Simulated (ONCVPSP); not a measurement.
# Cutoff test, Ac, ONCV

actinium (Ac), optimised norm-conserving Vanderbilt (ONCV), made with ONCVPSP 4.0.1 (PBE, scalar-relativistic). Core [Xe] 4f14, reference 5d10 6s2 6p6 6d1 7s2. Waves: 6s+7s: rc 2.75 bohr, ncon 4, nbas 8, qcut 4.1 1/bohr, 3 projectors, debl 1.3 Ha; 6p: rc 3.00 bohr, ncon 4, nbas 7, qcut 5.8 1/bohr, 1 projector; 5d+6d: rc 1.65 bohr, ncon 5, nbas 9, qcut 9.5 1/bohr, 2 projectors; f scattering state at 0.21 Ha: rc 3.15 bohr, ncon 3, nbas 7, qcut 3.8 1/bohr, 2 projectors, debl 3.3 Ha. Local part: polynomial inside 1.65 bohr (lpopt 1, dvloc0 8 Ha). Core correction: Teter function, fcfact 5, rcfact 1.2.

In the f channel the program set the typed energies aside and used 0.001, 3.301 Ha.

Task: For each optimised wave give the share of its norm inside rc, the residual kinetic energy above qcut (Ha) and the cutoffs (Ha) for errors of 10, 1, 0.1 and 0.01 mHa per electron.

Result:

```json
{"wave": "6s", "norm inside rc": "0.975", "residual KE": "1.1e-05", "10 mHa": "3.2", "1 mHa": "5.8", "0.1 mHa": "7.1", "0.01 mHa": "9.6"}
{"wave": "7s", "norm inside rc": "0.110", "residual KE": "2.7e-05", "10 mHa": "1.9", "1 mHa": "5.8", "0.1 mHa": "7.5", "0.01 mHa": "12.0"}
{"wave": "s projector 3", "norm inside rc": "0.274", "residual KE": "4.7e-04", "10 mHa": "5.8", "1 mHa": "7.7", "0.1 mHa": "13.8", "0.01 mHa": "29.1"}
{"wave": "6p", "norm inside rc": "0.926", "residual KE": "1.9e-08", "10 mHa": "3.3", "1 mHa": "8.4", "0.1 mHa": "10.8", "0.01 mHa": "12.8"}
{"wave": "5d", "norm inside rc": "0.964", "residual KE": "5.2e-06", "10 mHa": "29.5", "1 mHa": "35.4", "0.1 mHa": "40.0", "0.01 mHa": "44.0"}
{"wave": "6d", "norm inside rc": "0.050", "residual KE": "1.6e-06", "10 mHa": "23.0", "1 mHa": "30.7", "0.1 mHa": "36.9", "0.01 mHa": "41.8"}
{"wave": "f projector 1", "norm inside rc": "0.820", "residual KE": "5.0e-03", "10 mHa": "6.9", "1 mHa": "20.5", "0.1 mHa": "79.4", "0.01 mHa": "not reached"}
{"wave": "f projector 2", "norm inside rc": "0.204", "residual KE": "1.0e-01", "10 mHa": "28.2", "1 mHa": "49.4", "0.1 mHa": "not reached", "0.01 mHa": "not reached"}
```

The occupied waves need 35 Ha and 40 Ha for 1 and 0.1 mHa. 1 of 4 tests not solved or not reliable.

Cost: the ONCVPSP run behind this took 6.4 s on one thread (processor not recorded).
